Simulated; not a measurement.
Md LXXXVI, configuration [Ne] 3s2 3p4. Method: Dirac Kohn-Sham, BLYP, spin-unpolarised, spherical densities, finite nucleus; open shells fill j = l - 1/2 first; Fermi nuclear charge, rms radius 5.89 fm (estimated from 0.836 A^(1/3) + 0.57 fm); computed with a radial shooting solver on a logarithmic mesh with Libxc functionals.

Unscreened Slater integrals over Kohn-Sham orbitals (eV). Large and small components are both included. Empty in this configuration: 3d3/2.

F0(3p3/2,3p3/2): 190.64
F2(3p3/2,3p3/2): 93.480
F0(3p3/2,3p1/2): 203.52
G2(3p3/2,3p1/2): 89.989
F0(3p3/2,3s1/2): 196.51
G1(3p3/2,3s1/2): 124.39
F0(3p3/2,2p3/2): 252.63
F2(3p3/2,2p3/2): 68.123
G0(3p3/2,2p3/2): 27.972
G2(3p3/2,2p3/2): 30.501
F0(3p3/2,3d3/2): 203.42
F2(3p3/2,3d3/2): 93.766
G1(3p3/2,3d3/2): 91.582
G3(3p3/2,3d3/2): 62.536
F0(3p1/2,3p1/2): 221.09
F0(3p1/2,3s1/2): 211.29
G1(3p1/2,3s1/2): 126.03
F0(3p1/2,2p3/2): 284.39
G2(3p1/2,2p3/2): 32.740
F0(3p1/2,3d3/2): 220.70
G1(3p1/2,3d3/2): 120.76
F0(3s1/2,3s1/2): 203.73
F0(3s1/2,2p3/2): 263.65
G1(3s1/2,2p3/2): 28.068
F0(3s1/2,3d3/2): 211.47
G2(3s1/2,3d3/2): 83.524
F0(2p3/2,2p3/2): 499.12
F2(2p3/2,2p3/2): 236.55
F0(2p3/2,3d3/2): 283.87
F2(2p3/2,3d3/2): 95.990
G1(2p3/2,3d3/2): 85.756
G3(2p3/2,3d3/2): 49.495
F0(3d3/2,3d3/2): 226.13
F2(3d3/2,3d3/2): 115.78

Timing: the run behind this took 0.05 s on one thread (processor not recorded).
